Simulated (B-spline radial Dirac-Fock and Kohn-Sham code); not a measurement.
Scattering functions of Co

System: the free cobalt atom in the configuration [Ar] 3d7 4s1 4p1 (an excited configuration).

Input of the calculation (task.json; shells as n, l, electrons):

```json
{"items": [{
  "Z": 27,
  "q": 0,
  "cfg": [[1, 0, 2], [2, 0, 2], [2, 1, 6], [3, 0, 2], [3, 1, 6], [3, 2, 7], [4, 0, 1], [4, 1, 1]],
  "A": 59,
  "rrms": 3.7875,
  "do": ["scatter"],
  "s": [0.0, 0.05, 0.1, 0.15, 0.2, 0.25, 0.3, 0.35, 0.4, 0.45, 0.5, 0.6, 0.7, 0.8, 0.9, 1.0, 1.1, 1.2, 1.4, 1.6, 1.8, 2.0, 2.5, 3.0, 3.5, 4.0, 5.0, 6.0],
  "pz": [0, 0.1, 0.2, 0.3, 0.4, 0.5, 0.6, 0.8, 1.0, 1.2, 1.4, 1.6, 1.8, 2.0, 2.5, 3.0, 4.0, 5.0, 7.0, 10.0, 15.0, 20.0, 30.0, 40.0, 60.0, 100.0],
  "hv_scatter": [1000, 2000, 8047.8, 10000, 17479.3, 20000, 100000, 1000000]
}]}
```

Command: `python xray_run.py task.json out`

Model: Dirac-Fock densities. Program: a radial finite-basis atomic code. f₀ is the Fourier transform of the spherical electron density, S the Waller-Hartree incoherent function, and s = sin θ/λ.

| s (Å⁻¹) | f₀ | S |
| --- | --- | --- |
| 0 | 27.000 | 0.000 |
| 0.05 | 26.207 | 1.105 |
| 0.1 | 24.552 | 2.835 |
| 0.15 | 22.800 | 4.361 |
| 0.2 | 21.083 | 5.796 |
| 0.25 | 19.392 | 7.184 |
| 0.3 | 17.743 | 8.504 |
| 0.35 | 16.170 | 9.735 |
| 0.4 | 14.709 | 10.872 |
| 0.45 | 13.384 | 11.924 |
| 0.5 | 12.208 | 12.896 |
| 0.6 | 10.303 | 14.620 |
| 0.7 | 8.925 | 16.066 |
| 0.8 | 7.952 | 17.256 |
| 0.9 | 7.257 | 18.228 |
| 1 | 6.738 | 19.031 |
| 1.1 | 6.319 | 19.711 |
| 1.2 | 5.951 | 20.302 |
| 1.4 | 5.270 | 21.307 |
| 1.6 | 4.612 | 22.143 |
| 1.8 | 3.988 | 22.845 |
| 2 | 3.423 | 23.425 |
| 2.5 | 2.366 | 24.451 |
| 3 | 1.763 | 25.069 |
| 3.5 | 1.441 | 25.477 |
| 4 | 1.258 | 25.779 |
| 5 | 1.033 | 26.218 |
| 6 | 0.853 | 26.512 |

f₀ starts at the number of electrons, 27, and has fallen to half at s ≈ 0.45 Å⁻¹. The sum of ⟨r²⟩ over the electrons is 48.31 bohr². It fixes the forward electron scattering factor, f_e(0) = (a₀/3)Σ⟨r²⟩ = 8.521 Å.
